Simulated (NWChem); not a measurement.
```csv
,SMILES,formula,geometry optimised at
A,[Cl][Ag],AgCl,PBE-D3(BJ)/def2-SVP
B,[F][Sb]([F])[F],SbF3,PBE0/def2-SVP
C,[NH2][InH2],InNH4,PBE0/def2-SVP
D,[CH3][Cd][Br],CH3BrCd,PBE0/def2-SVP
```

Problem. Rank by vertical ionisation energy (ΔSCF), lowest first, as NWChem gives it at PBE0/def2-SVPD; def2 core potentials past Kr.

Solution. C (9.16 eV), A (10.10 eV), D (10.31 eV), B (14.05 eV)
